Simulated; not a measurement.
Species: Lr IV. Configuration: [Rn] 5f14. Calculated with a radial shooting solver on a logarithmic mesh with Libxc functionals: scalar-relativistic Kohn-Sham, r2SCAN, spin-polarised, spherical densities, finite nucleus; meta-GGA in the generalised Kohn-Sham scheme; Fermi nuclear charge, rms radius 5.95 fm (estimated from 0.836 A^(1/3) + 0.57 fm).

Local quantities along the radius. ELF = 1/(1 + alpha^2) is the electron localisation function; alpha = (tau - tau_W)/tau_unif compares the Pauli kinetic energy density with that of the uniform gas (summed over spins); 4 pi r^2 rho is in e/bohr. tau is taken from the large components.

r (bohr)    ELF    alpha  4 pi r^2 rho
0.001169  1.000  0.02144         48.83
0.001572  0.999  0.02715         66.48
0.002096  0.999  0.03592         87.15
0.002796  0.997  0.05063         110.0
0.003759  0.994  0.07829         132.7
0.005014  0.983   0.1321         149.3
0.006741  0.940   0.2534         155.5
0.008991  0.786   0.5218         149.1
0.01209   0.478    1.044         136.7
0.01612   0.335    1.409         135.7
0.0215    0.474    1.054         159.5
0.02891   0.707   0.6437         197.7
0.03856   0.729   0.6102         208.1
0.05184   0.473    1.056         178.5
0.06915   0.369    1.308         169.0
0.09223   0.638   0.7526         201.7
0.124     0.638   0.7537         186.6
0.1654    0.328    1.433         136.5
0.2223    0.592   0.8300         152.2
0.2966    0.685   0.6789         133.5
0.3955    0.319    1.460         69.27
0.5318    0.525   0.9511         57.56
0.7093    0.616   0.7900         49.76
0.9536    0.467    1.068         29.57
1.272     0.511   0.9786         16.66
1.71      0.485    1.031         7.035
2.281     0.208    1.950         1.729
3.042     0.019    7.243        0.1995
4.09      0.000    62.74      0.008094

On this mesh the ELF has minima near r = 0.016, 0.060, 0.17, 0.40, 0.95 bohr, which separate the shells, and maxima near 0.033 (0.75), 0.11 (0.70), 0.26 (0.70), 0.61 (0.64), 1.5 (0.53).

Time and hardware: the run behind this needed 0.33 s of wall time on one thread of Intel Xeon Platinum 8375C. The host was shared with other jobs, which can slow a run.
